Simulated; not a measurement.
Reactions of `C=C[SiH2]N[SiH3]`.

Computed with an electronic-structure code on PBE0-D4/def2-TZVP structures; ΔE is electronic, products minus reactants. CCSD(T)/CBS adds triple-zeta CCSD(T) − MP2 to the extrapolated MP2 energy (def2 sets, frozen cores). This one scheme is used for every species. Double bonds are as drawn, so ΔE can hold a change between cis and trans. Each species was taken in one conformer, which may not be the lowest.

Order these by ΔE at CCSD(T)/CBS, lowest first. (Best estimate.)
A. `C=C[SiH2]N[SiH3]` → `C=C(N)[SiH2][SiH3]`
B. `C=C[SiH2]N[SiH3]` + `[AlH2][SH]` → `C=C[SiH2][S][AlH2]` + `N[SiH3]`
C. `C=C[SiH2]N[SiH3]` + `C=N` → `C=N[SiH2]N[SiH3]` + `C=C`
D. `C=C[SiH2]N[SiH3]` + `C=NCS` → `C=N[SiH2]N[SiH3]` + `C=CCS`
E. `C=C[SiH2]N[SiH3]` + `O/C=C\Cl` → `[SiH3]N[SiH2]Cl` + `C=C/C=C\O`
F. `C=C[SiH2]N[SiH3]` + `FC[SiH2]S` → `C=C[SiH2][SiH2]S` + `FCN[SiH3]`
G. `C=C[SiH2]N[SiH3]` + `BN[SiH2]C` → `BN([SiH3])[SiH2]C` + `C=C[SiH2]N`
H. `C=C[SiH2]N[SiH3]` + `COB(C)S` → `C[SiH2]N[SiH3]` + `C=COB(C)S`

E (-148.3 kJ/mol), D (-62.9 kJ/mol), C (-41.4 kJ/mol), H (-21.4 kJ/mol), B (-5.1 kJ/mol), G (+14.5 kJ/mol), F (+73.8 kJ/mol), A (+153.4 kJ/mol).

Largest T1 diagnostic: 0.013, for `C=COB(C)S`.

Wall times of runs on species here: PBE0-D4/def2-TZVP vibrational analysis (18 runs), 11 s to 5.3 min each. They ran on 2 to 4 threads of various AMD EPYC, Arm Neoverse and Intel Xeon processors (where recorded), plus one NVIDIA H100 GPU for one of the runs. Some shared hosts and GPUs; development build.
